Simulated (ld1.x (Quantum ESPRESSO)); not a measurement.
**Configuration tests for Au (Z = 79) (TM)**

```json
{
 "Element": "gold",
 "Generator": "ld1.x (Quantum ESPRESSO) 7.5",
 "Type": "norm-conserving Troullier–Martins (Kleinman–Bylander form)",
 "Functional": "LDA (PZ)",
 "Relativity": "fully relativistic",
 "Frozen core": "[Kr] 4d10 4f14 5s2",
 "Valence charge": "17",
 "Reference configuration": "5p6 5d10 6s0 6p1",
 "Partial waves": "6s (bound, empty): rc 1.90 bohr; 5p (bound): rc 1.30 bohr; 5d (bound): rc 2.05 bohr",
 "Local potential": "all-electron potential smoothed inside 1.20 bohr (lloc = -1)",
 "Core correction": "Bessel-smoothed model core inside 1.20 bohr"
}
```

Open shells are filled in proportion to 2j + 1 (rel_dist='average').

Occupied shells without a wave of their own: 6p. They enter only through the test configuration that unscreens the potential, and ld1.x also counts them in the model core charge.

Energies are relative to the spin-unpolarised reference configuration 5p6 5d10 6s0 6p1; without spin polarisation the order of configurations can differ from experiment.

ld1.x takes every shell without a wave as core, so the model core holds the 6p electrons as well and exchange and correlation see them twice. This cancels in the reference configuration, but the file is broken for other ones, and its errors say nothing about a proper core correction.

```csv
valence configuration,charge,ΔE all-electron (eV),error AE − PS (meV)
5p6 5d10 6s1 6p0,0,-5.343,-86
5p6 5d10 6s0 6p0,+1,4.447,-240
5p6 5d9 6s0 6p0,+2,25.969,-426
5p6 5d9 6s1 6p0,+1,7.063,-212
5p5 5d10 6s1 6p0,+1,62.202,-296
5p6 5d8 6s0 6p0,+3,60.138,-627
5p6 5d10 6s0.5 6p0,+0.5,-1.387,-145
```

Levels in the configuration 5p6 5d10 6s0 6p0:

| level | all-electron (eV) | pseudo (eV) |
| --- | --- | --- |
| 5p j=1/2 | -80.828 | -81.025 |
| 5p j=3/2 | -64.177 | -64.367 |
| 5d j=3/2 | -16.598 | -16.774 |
| 5d j=5/2 | -15.018 | -15.194 |

These tests converged, but a pseudo level misses the all-electron one widely, so the file describes the atom poorly there or has found another state: 5p6 5d8 6s0 6p0: empty 6s by 3.4 eV.

Note: ghost state, extra bound levels that the all-electron valence spectrum of the same l lacks: s at -249.5 eV. A true bound ghost makes a file unfit for plane-wave use.

The calculation behind this took 2.7 s on one thread (processor not recorded).
